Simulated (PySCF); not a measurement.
C3H6GeO, SMILES C[C]1=C[O][GeH2]1. Atoms are numbered in the order given.

```xyz
11

C     -0.5818     2.4402     0.0000
C      0.0261     1.0809     0.0000
C      1.3207     0.6471     0.0000
O      1.4545    -0.7185     0.0000
Ge    -0.4484    -0.8093     0.0000
H     -1.2219     2.6187    -0.8913
H     -1.2219     2.6187     0.8913
H      0.2072     3.2216     0.0000
H      2.2589     1.2366     0.0000
H     -0.9505    -1.5301    -1.2804
H     -0.9505    -1.5301     1.2804
```

Geometry: PBE-D3(BJ)/def2-SVP. The structure was generated by enumeration, and PubChem lists no compound with its InChIKey, so it may never have been made.

Level of theory: PBE/def2-TZVP run with PySCF.

ESP charges are fitted to the potential on shells at 1.4 to 2.0 van der Waals radii. Atomic charges (e):

| atom | Mulliken | meta-Löwdin | Löwdin | IAO | ESP fit |
|---|---|---|---|---|---|
| C1 | -0.37 | -0.34 | -0.32 | -0.42 | -0.59 |
| C2 | -0.18 | -0.26 | -0.34 | -0.31 | -0.01 |
| C3 | 0.10 | 0.07 | -0.30 | 0.05 | -0.09 |
| O4 | -0.37 | -0.52 | 0.02 | -0.54 | -0.34 |
| Ge5 | 0.36 | 0.65 | 0.51 | 0.77 | 0.46 |
| H6 | 0.13 | 0.12 | 0.13 | 0.15 | 0.17 |
| H7 | 0.13 | 0.12 | 0.13 | 0.15 | 0.17 |
| H8 | 0.12 | 0.12 | 0.13 | 0.15 | 0.17 |
| H9 | 0.10 | 0.12 | 0.12 | 0.15 | 0.17 |
| H10 | 0.00 | -0.05 | -0.05 | -0.07 | -0.05 |
| H11 | 0.00 | -0.05 | -0.05 | -0.07 | -0.05 |
